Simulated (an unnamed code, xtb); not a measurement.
Final energies of C2H6Cl2Si (drawn as [SiH3]CC(Cl)Cl), multiplicity 1 in kcal/mol relative to the start "positions of Si1 and C2 exchanged", each level at its own relaxed geometry (xtb for GFN2-xTB, else the unnamed code in def2-TZVP; the unnamed code runs restricted). Saddle points were followed down their imaginary modes. A few starts can't show that the lowest structure is among them.

The structure taken as zero, at PBE0/def2-TZVP:

```xyz
11

Si    -0.0130    -0.0643     0.8101
C     -1.5020    -0.4345    -0.2407
C      1.4588     0.4603    -0.2786
Cl     1.0555     1.9436    -1.1740
Cl     1.9008    -0.8623    -1.3831
H     -1.2900    -1.2465    -0.9389
H     -2.3417    -0.7346     0.3904
H     -1.8000     0.4462    -0.8127
H     -0.2595     1.0604     1.7508
H      0.4379    -1.2548     1.5782
H      2.3534     0.6867     0.2985
```
Charge 0, spin multiplicity 1.

Some of these ends are very flat (a mode under 20 cm⁻¹), so their symmetry is not resolved and earns no star.

```tsv
start	ends at PBE0 as	GFN2-xTB	PBE	PBE0
positions of Si1 and C2 exchanged	C[SiH2]C(Cl)Cl (Cs)	0.0	0.0	0.0
all coordinates scaled by 1.20	same bonds (Cs)	-6.8	8.7	(withheld)
```

**Question.** Estimate the withheld PBE0 energies.

**Answer.** 
- all coordinates scaled by 1.20, PBE0: 8.5
